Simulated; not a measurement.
`C[O][GeH]([CH3])[SH]` + `[AlH2][SiH2]Cl` → `[CH3][GeH]([SH])[Cl]` + `CO[SiH2][AlH2]`  (redistribution)

Isolated molecules relaxed with PBE0-D4/def2-TZVP; ΔE leaves out vibrations. CCSD(T)/CBS is the MP2 limit (def2-TZVPP, def2-QZVPP) plus CCSD(T) − MP2 in def2-TZVPP, frozen cores. Functionals use def2-TZVPP. B3LYP here is the variant with VWN-RPA as its local correlation; programs differ in this. For Ge outer-core shells are correlated without core-valence functions, which leaves a few kJ/mol of doubt a bond. Scalar relativity is left out up to krypton. One conformer a species, not always the lowest.

| level | ΔE (kcal/mol) |
| --- | --- |
| PBE0-D4 | -7.3 |
| ωB97M-V | -7.5 |
| PBE | -7.0 |
| B3LYP | -8.5 |

(1) What does CCSD(T)/CBS give? (Best estimate.)

Largest T1 diagnostic among the species: 0.012.

## Answers

(1) The program gave: -6.9 kcal/mol. The listed levels differ from it by -0.4, -0.6, -0.1, -1.6 kcal/mol.

In def2-TZVPP, CCSD(T) changes the Hartree–Fock value by +2.7 kcal/mol (the triples alone add +0.5 kcal/mol) and MP2 changes it by +2.8 kcal/mol.

CCSD(T)/CBS has its own doubt, a few kJ/mol and more with outer-core shells, so smaller differences from it don't rank the levels.

Wall times of runs on species here: PBE0-D4/def2-TZVP vibrational analysis (3 runs), 33 s to 3.5 min each. They ran on 2 threads of AMD EPYC 7R13 or Arm Neoverse V1, plus one NVIDIA H100 GPU for one of the runs. Shared hosts and GPUs; development build.
